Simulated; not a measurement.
Correlation energies of CH3BF2S, SMILES `FBSCF` by basis set

```tsv
atom	x (Å)	y (Å)	z (Å)
F1	-1.022	-0.724	1.405
B2	-1.029	0.552	1.058
S3	0.020	1.176	-0.254
C4	0.848	-0.327	-0.822
F5	0.124	-0.957	-1.798
H6	-1.735	1.321	1.638
H7	1.810	-0.026	-1.240
H8	0.984	-1.014	0.013
```

Total charge 0; spin multiplicity 1. Geometry: relaxed with PBE0-D4/def2-TZVP. It is one conformer, not always the lowest. Frozen core, restricted reference, the Gaussian-basis code of the program. CBS rows extrapolate triple and quadruple zeta; past MP2 they add the triple-zeta difference.

```json
{"basis": "def2-SVP", "HF (Eh)": "-660.43869", "MP2 corr.": "-0.71684"}
{"basis": "def2-TZVPP", "HF (Eh)": "-660.90329", "MP2 corr.": "-0.93688"}
{"basis": "def2-QZVPP", "HF (Eh)": "-660.92619", "MP2 corr.": "-1.01878"}
```

(1) Estimate the CCSD correlation energy and the (T) correction in each basis where they were run (hartree).

## Answers

(1) 
| basis | CCSD corr. | (T) |
| --- | --- | --- |
| def2-SVP | -0.75470 | -0.01808 |
| def2-TZVPP | -0.96859 | -0.03553 |
| CBS(def2) | -1.11116 | as TZ |

Wall times of runs on this molecule (8 atoms): PBE0-D4/def2-SVP single point, 1.4 s; PBE0-D4/def2-QZVPP single point, 8.5 s; MP2/def2-QZVPP single point, 23 s; PBE0-D4/def2-TZVP vibrational analysis, 2.3 min. They ran on 2 threads of Arm Neoverse V1. The hosts were shared, so the times are rough. The program was a development build.
